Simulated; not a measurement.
Results at the PBE0-D4/def2-TZVP geometry: ideal-gas entropy at 298 K and 1 bar (rigid rotor, harmonic PBE0-D4/def2-TZVP) 359 J/(mol·K); HOMO–LUMO gap (PBE0/def2-TZVPP) 8.06 eV; size of the dipole moment (ωB97M-V/def2-TZVPP) 1.51 D.

Each molecule was computed in one conformer, which needn't be the lowest.

**Question.** Which molecule gave them?
A. `CC(Cl)[SiH2]Cl`
B. `ClC[SiH2]CCl`
C. `[SiH3][CH2][AlH][S][SiH3]`
D. `FC1(Cl)CO1`

**Answer.** B. The others give `FC1(Cl)CO1`: 295, 9.46, 2.25; `[SiH3][CH2][AlH][S][SiH3]`: 422, 6.47, 1.62; `CC(Cl)[SiH2]Cl`: 358, 8.26, 0.92.

Wall times of runs on species here: PBE0-D4/def2-TZVP vibrational analysis (4 runs), 2 to 5.4 min each. They ran on 2 to 4 threads of various Arm Neoverse and Intel Xeon processors (where recorded). Some shared hosts; development build.
